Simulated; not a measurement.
A set of 12 reactions (group exchange), with CCSD(T)/CBS values in kJ/mol:

```csv
reaction,ΔE
`BN([SiH3])CC` + `BCOC` → `BBCOC` + `CCN[SiH3]`,155.6
`C=[C]([AlH2])C(C)=N` + `[SiH3]S` → `C=[C]([AlH2])[SiH2]S` + `CC=N`,-41.4
`C=[N][AlH2]` + `C[BH][GeH3]` → `C[B]([AlH2])[GeH3]` + `C=N`,104.5
`CB(C)O[SiH3]` + `CC(=O)O` → `O=C(O)C[SiH3]` + `CB(C)O`,88.8
`C=C[SiH2]O[SiH3]` + `O[SiH](O)[SiH3]` → `C=C[Si](O)(O)[SiH3]` + `[SiH3]O[SiH3]`,-3.8
`[GeH3][O]C[TeH]` + `[GeH3][SiH2][GeH2][GeH3]` → `[GeH3][GeH2][SiH2][GeH2][GeH3]` + `OC[TeH]`,-24.2
`Cl[CH2][GeH]([Cl])[Cl]` + `N=C[SiH3]` → `N=C([SiH3])CCl` + `[Cl][GeH2][Cl]`,1.3
`[OH][GeH2][I]` + `CC[SiH](O)F` → `[OH][GeH2][SiH](O)F` + `CCI`,130.0
`CO[CH2][AlH][CH3]` + `[GaH3]` → `[CH3][AlH][CH2][GaH2]` + CH₃OH,-128.4
`Cl[SiH2]C1=CS1` + `CC#C[SiH2]Cl` → `Cl[SiH2]C#C[SiH2]Cl` + `CC1=CS1`,-1.5
`CB(F)F` + `C/C(F)=C/Br` → `FB(F)Br` + `C/C=C(/C)F`,-76.2
`C[BH][GeH2][CH3]` + `[CH3][Zn][NH2]` → `C[CH2][Zn][NH2]` + `C[BH][GeH3]`,46.4
```

Program: an electronic-structure code. Geometries: PBE0-D4/def2-TZVP. ΔE: electronic, gas phase. CBS: MP2 limit from def2 TZ/QZ plus the TZ coupled-cluster correction, frozen cores. This one scheme is used for every species. Double bonds are as drawn, so ΔE can hold a change between cis and trans. DFT in def2-TZVPP. B3LYP here is the variant with VWN-RPA as its local correlation; programs differ in this. Elements past krypton have def2 core potentials. For Br, Ga, Ge, I, Te outer-core shells are correlated without core-valence functions, which leaves a few kJ/mol of doubt a bond. Scalar relativity is left out up to krypton. Each species was taken in one conformer, which may not be the lowest. Close contacts that the SMILES don't draw, and that count in the energies: S···Al 2.57 Å in `C=[C]([AlH2])[SiH2]S`.

(1) Give the mean, mean absolute and largest difference (level minus CCSD(T)/CBS, kJ/mol) for: PBE-D4, PBE0-D4, ωB97M-V, B2PLYP, PBE, PBE0, B3LYP, HF/def2-TZVPP, SCS-MP2/def2-TZVPP, CCSD/def2-TZVPP, CCSD(T)/def2-TZVPP, MP2/def2-QZVPP, HF/CBS(def2), MP2/CBS(def2). (Best estimate.)

The largest T1 diagnostic in the set is 0.015, for `C=[N][AlH2]` (customary mark 0.02).

CCSD(T)/CBS is a level of theory with its own doubt, and the functionals carry their triple-zeta basis error, so these figures describe this set and don't rank the functionals.

Results:

(1) The calculation gave: 
| level | mean | mean absolute | largest |
| --- | --- | --- | --- |
| PBE-D4 | -4.1 | 8.1 | 15.0 |
| PBE0-D4 | -2.8 | 5.8 | 10.8 |
| ωB97M-V | 1.9 | 3.8 | 15.1 |
| B2PLYP | 3.1 | 4.5 | 12.2 |
| PBE | -3.9 | 7.8 | -17.7 |
| PBE0 | -2.6 | 5.5 | -14.7 |
| B3LYP | 2.6 | 6.1 | 16.1 |
| HF/def2-TZVPP | 8.5 | 11.9 | 25.9 |
| SCS-MP2/def2-TZVPP | 3.9 | 4.3 | 11.5 |
| CCSD/def2-TZVPP | 1.8 | 2.3 | 7.1 |
| CCSD(T)/def2-TZVPP | 1.0 | 1.6 | 6.5 |
| MP2/def2-QZVPP | 2.2 | 3.7 | 10.2 |
| HF/CBS(def2) | 9.0 | 12.6 | 29.2 |
| MP2/CBS(def2) | 1.5 | 3.5 | 10.1 |

Wall times of runs on species here (4 to 17 atoms): PBE-D4/def2-TZVPP single point (47 runs), 0.8 to 9.5 s each on 2 to 6 threads, plus one NVIDIA H100 GPU for 3 of the runs; B97M-V/def2-TZVPP single point (37 runs), 2.4 to 22 s each on 2 to 6 threads, plus one NVIDIA H100 GPU for 2 of the runs; wB97M-V/def2-TZVPP single point (47 runs), 2.8 to 26 s each on 2 to 6 threads, plus one NVIDIA H100 GPU for 3 of the runs; PBE0-D4/def2-TZVP relaxation (47 runs), 2.3 s to 5 min each on 2 to 6 threads, plus one NVIDIA H100 GPU for 5 of the runs; CCSD(T)/def2-QZVPP single point (4 runs), 21 to 87 s each on 2 threads, plus one NVIDIA H100 GPU for one of the runs; PBE0-D4/def2-TZVP vibrational analysis (36 runs), 11 s to 7.2 min each on 2 to 4 threads, plus one NVIDIA H100 GPU for 3 of the runs. They ran on various AMD EPYC, Arm Neoverse and Intel Xeon processors (where recorded). Some hosts and some GPUs were shared with other jobs. The program was a development build.
